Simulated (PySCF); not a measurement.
Finite-field polarisability of I⁺ (iodine, charge +1)

[Kr] 4d10 5s2 5p4, high-spin 3P determinant. Calculation: PySCF 2.14, in aug-cc-pVDZ-PP with ECP28MDF (5s4p3d, 32 functions); scalar relativity through the core potential. Frozen: 4s2 4p6 4d10. Energy changes in a uniform field (μhartree):

```csv
axis,F (au),HF,MP2,CCSD,CCSD(T)
x,0.0032,-101.179,-100.405,-100.359,-100.467
x,0.0064,-404.748,-401.655,-401.472,-401.905
y,0.0031,-102.244,-103.004,-103.681,-103.829
y,0.0062,-409.056,-412.106,-414.816,-415.409
```

By symmetry the remaining axis equals x.

Q: Derive α along x at CCSD(T) from the two fields.

A: With ΔE = −αF²/2 − γF⁴/24, α = −(16 ΔE(F) − ΔE(2F))/(6F²) = 19.62 bohr³.

Q: And the mean polarisability at each level?

A: The components xx, yy, zz at CCSD(T) are 19.62, 21.61, 19.62, the third axis being equal by symmetry to one of the two computed. Means: HF 20.27, MP2 20.22, CCSD 20.26, CCSD(T) 20.28 bohr³.

A double-zeta set is small for polarisabilities.

Run time: the PySCF run behind this took 1.7 s of wall time on one thread of Arm Neoverse V1. The host was shared, so the time is rough. Work shared with other runs, such as the integrals, isn't counted.
